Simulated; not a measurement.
Exchange energies: the exact (Fock) value of the Kohn-Sham orbitals and density-functional approximations, as 100 (|E| - |E exact|)/|E exact|, negative where the magnitude is too small. Species: Mo [Kr] 4d5 5s1; Tc2+ [Kr] 4d5. Calculated with a radial shooting solver on a logarithmic mesh with Libxc functionals: non-relativistic Kohn-Sham, PBE, spin-polarised, spherical densities, point nucleus. Every spin shell is full or empty, so the densities are truly spherical. Functionals are evaluated on that one density, not self-consistently.

| functional | Mo | Tc2+ |
|---|---|---|
| exact (hartree) | -119.804 | -124.048 |
| LDA | -5.17 | -5.20 |
| B88 | +0.08 | +0.01 |
| RPBE | -0.17 | -0.23 |
| PW86 | -0.05 | -0.13 |
| OPTX | +1.07 | +1.05 |
| WC | -0.88 | -0.94 |
| B86b | +0.06 | -0.01 |
| revTPSS | -0.84 | -0.90 |
| r2SCAN | -0.03 | -0.08 |
| TASK | -2.31 | -2.32 |

Timing: of two timed runs behind this, the shorter took 0.47 s of wall time and the longer 0.48 s, on one thread (processor not recorded).
